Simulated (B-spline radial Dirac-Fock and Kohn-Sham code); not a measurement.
## Ac⁴⁺: input and output of one calculation

ΔSCF core binding energies without Breit or QED terms, calculated with a B-spline atomic structure program.

Input (task.json):

```json
{"items": [{"Z": 89, "q": 4, "cfg": [[1, 0, 2], [2, 0, 2], [2, 1, 6], [3, 0, 2], [3, 1, 6], [3, 2, 10], [4, 0, 2], [4, 1, 6], [4, 2, 10], [4, 3, 14], [5, 0, 2], [5, 1, 6], [5, 2, 10], [6, 0, 2], [6, 1, 5]], "A": 227, "rrms": 5.6697, "do": "settings", "holes": ["K", "L3", "M5"],
  "settings": [{"rel": "nr", "method": "hf", "nuc": "fermi", "radius_factor": 1.0, "rmax": 30.0, "h": 0.3, "order": 8, "points": 10, "c_factor": 5.0, "maxit": 60, "damp": 0.5, "ndamp": 3, "tol": 1e-08}]}]}
```

Command: `python xray2_run.py task.json out`

Ground-state iterations:

```
iter   energy (Ha)        error
   1   -23710.70149342  3.86e+00
   2   -23717.14826833  4.77e-01
   3   -23719.29795928  7.96e-02
   4   -23719.39828632  2.43e-02
   5   -23719.40520834  9.29e-03
   6   -23719.40644194  2.33e-03
   7   -23719.40646826  3.58e-04
   8   -23719.40646947  3.13e-05
   9   -23719.40646948  3.50e-06
  10   -23719.40646948  1.81e-07
```

The ground state converged in 10 iterations, with total energy -23719.40647 Ha, virial ratio 2.00000 and highest orbital energy -56.51 eV. ΔSCF binding energies: K (1s) 94364.0 eV, L3 (2p3/2) 15824.1 eV, M5 (3d5/2) 3362.9 eV.
